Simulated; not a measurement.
Question: Charge is removed step by step from the 2s down level of Ge3+, starting from [He] 2s(up 1, down 1) 2p6 3s2 3p6 3d10 4s1. Level of theory: scalar-relativistic Kohn-Sham, PBEsol, spin-polarised, spherical densities, point nucleus; open shells are filled with parallel spins first (a radial shooting solver on a logarithmic mesh with Libxc functionals). At the starting occupation the eigenvalue is -1404.6 eV. Estimate the energy to remove one whole electron from this level, the eigenvalue at the end, and how far E(n) bends from a straight line.

Answer: Delta-SCF 1434.4 eV; final eigenvalue -1465.5 eV; the deviation from the straight line is -7.618 eV at 0.5 electron removed, the largest on the grid computed. Slater's transition state (half an electron removed) gives 1434.8 eV. Integrating minus the eigenvalue over the occupation (Janak's theorem) gives 1434.9 eV. In this scalar-relativistic scheme the density is built from large components alone, so the theorem holds only approximately. The mean slope of the eigenvalue, de/dn, is 60.9 eV per electron.

Run times: 5 timed runs behind this took 0.18 to 0.2 s of wall time each (median 0.2 s), on one thread (processor not recorded).
